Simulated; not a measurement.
Reactions of CH$_{4}$FNSi (`N=C(F)[SiH3]`).

Gas-phase electronic energies from the program, PBE0-D4/def2-TZVP geometries. CBS: MP2 limit from def2 TZ/QZ plus the TZ coupled-cluster correction, frozen cores. This one scheme is used for every species. Functionals use def2-TZVPP. Elements past krypton have def2 core potentials. For Cd, Ge, Mg outer-core shells are correlated without core-valence functions, which leaves a few kJ/mol of doubt a bond. Scalar relativity is left out up to krypton. One conformer a species, not always the lowest.

```
                                                                  reaction  ωB97X-V (kcal/mol)  CCSD(T)/CBS(def2) (kcal/mol)
                               `N=C(F)[SiH3]` + H₂S → `N=C([SiH3])S` + H–F                 0.0                          -4.8
                             `N=C(F)[SiH3]` + `CC` → `CCC(=N)[SiH3]` + H–F                 1.0                          -3.5
     `N=C(F)[SiH3]` + `O[Si](Cl)(Cl)Cl` → `[SiH3]O[Si](Cl)(Cl)Cl` + `N=CF`               -27.1                         -27.6
                                   `N=C(F)[SiH3]` + H₂S → `N=C(F)S` + SiH₄                 6.0                           7.1
        `N=C(F)[SiH3]` + `[OH][GeH2][SH]` → `[SiH3][O][GeH2][SH]` + `N=CF`               -25.9                         -26.4
          `N=C(F)[SiH3]` + `[NH2][Mg][OH]` → `[NH2][Mg][O][SiH3]` + `N=CF`               -31.1                         -32.2
            `N=C(F)[SiH3]` + `[OH][Cd][OH]` → `[OH][Cd][O][SiH3]` + `N=CF`               -28.0                         -27.6
                                   `N=C(F)[SiH3]` + NH₃ → `N=C(N)F` + SiH₄                -4.9                          -1.4
               `N=C(F)[SiH3]` + `CNB[SiH3]` → `CN([SiH3])B[SiH3]` + `N=CF`                -8.4                          -9.2
`N=C(F)[SiH3]` + `[NH2][Al]([OH])[F]` → `[NH2][Al]([F])[O][SiH3]` + `N=CF`               -29.1                         -29.1
```

Largest T1 diagnostic: 0.017, for `[OH][Cd][OH]`.

Wall times of runs on species here (2 to 15 atoms): PBE0-D4/def2-TZVPP single point (23 runs), 0.15 to 6 s each on 2 to 4 threads, plus one NVIDIA H100 GPU for one of the runs; PBE0-D4/def2-TZVP vibrational analysis (20 runs), 1.2 s to 4.3 min each on 2 to 4 threads. They ran on various AMD EPYC and Arm Neoverse processors (where recorded). Some hosts and some GPUs were shared, and the program was a development build.
